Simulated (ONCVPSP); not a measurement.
# Plane-wave convergence, ONCV potential for americium (Am)

* Element: americium (Am)
* Generator: ONCVPSP 4.0.1
* Type: optimised norm-conserving Vanderbilt (ONCV)
* Functional: PBE
* Relativity: scalar-relativistic
* Frozen core: [Xe] 4f14 5d10
* Valence charge: 17
* Reference configuration: 5f7 6s2 6p6 7s2
* Partial waves: 6s+7s: rc 2.00 bohr, ncon 4, nbas 8, qcut 4.7 1/bohr, 2 projectors; 6p: rc 2.25 bohr, ncon 3, nbas 8, qcut 5.1 1/bohr, 2 projectors, debl 1.7 Ha; d scattering state at 0.03 Ha: rc 1.80 bohr, ncon 4, nbas 9, qcut 6.3 1/bohr, 1 projector; 5f: rc 1.85 bohr, ncon 5, nbas 10, qcut 8.1 1/bohr, 2 projectors, debl 3.5 Ha
* Local potential: polynomial inside 1.80 bohr (lpopt 1, dvloc0 1 Ha)
* Core correction: polynomial model core, fcfact 0.25

In the d channel the program set the typed energies aside and used 0.050 Ha.

Q: For each optimised wave give the share of its norm inside rc, the residual kinetic energy above qcut (Ha) and the cutoffs (Ha) for errors of 10, 1, 0.1 and 0.01 mHa per electron.

A:

```csv
wave,norm inside rc,residual KE,10 mHa,1 mHa,0.1 mHa,0.01 mHa
6s,0.909,5.9e-04,7.8,10.6,37.4,47.6
7s,0.044,2.4e-04,5.8,9.4,15.1,41.0
6p,0.822,1.2e-05,3.9,8.2,10.8,14.7
p projector 2,0.083,3.0e-05,3.9,8.7,11.7,19.6
d projector 1,0.195,6.3e-05,3.9,5.4,17.4,86.6
5f,0.816,7.2e-04,27.5,31.9,105.3,125.5
f projector 2,0.219,5.2e-03,30.9,65.2,141.6,156.2
```

The occupied waves need 32 Ha and 105 Ha for 1 and 0.1 mHa. 1 of 4 tests not solved or not reliable.

The ONCVPSP run behind this needed 7.6 s of wall time on one thread (processor not recorded).
